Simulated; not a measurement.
Values are calculated unless marked as measured or tabulated.
All-electron atom: Hs3.5+ in [He] 2s2 2p5.5 3s2 3p6 3d10 4s2 4p6 4d10 4f14 5s2 5p6 5d10 5f14 6s2 6p6 6d4 7s1 (fractional occupations, a model configuration). Code: a radial shooting solver on a logarithmic mesh with Libxc functionals. Model: scalar-relativistic Kohn-Sham, PBE, spin-unpolarised, spherical densities, point nucleus.

Normalised radial functions P(r) = r R(r), r in bohr:

| r | 5d | 7s |
|---|---|---|
| 0.0008577 | 0.0000 | 0.0511 |
| 0.001353 | 0.0002 | 0.0625 |
| 0.002135 | 0.0005 | 0.0725 |
| 0.003396 | 0.0016 | 0.0765 |
| 0.005358 | 0.0052 | 0.0665 |
| 0.008521 | 0.0167 | 0.0315 |
| 0.01344 | 0.0497 | -0.0308 |
| 0.02138 | 0.1377 | -0.0971 |
| 0.03373 | 0.3203 | -0.0918 |
| 0.05322 | 0.5659 | 0.0421 |
| 0.08465 | 0.5617 | 0.1505 |
| 0.1336 | -0.1401 | -0.0535 |
| 0.2124 | -0.8711 | -0.1796 |
| 0.3351 | 0.0657 | 0.2246 |
| 0.533 | 1.4440 | 0.0314 |
| 0.8409 | 0.9834 | -0.4279 |
| 1.327 | 0.1950 | 0.2338 |
| 2.11 | 0.0089 | 0.8026 |
| 3.329 | 0.0001 | 0.4082 |
| 5.295 | 0.0000 | 0.0465 |

5d: eigenvalue -264.04 eV, 2 radial nodes at r = 0.125, 0.329 bohr, <r> = 0.631 bohr, 90 % of the charge inside 0.910 bohr. 7s: eigenvalue -39.142 eV, 6 radial nodes at r = 0.0110, 0.0476, 0.123, 0.267, 0.544, 1.18 bohr, <r> = 2.29 bohr, 90 % of the charge inside 3.24 bohr.

Cost: the calculation behind this took 0.4 s of wall time on one thread (processor not recorded).
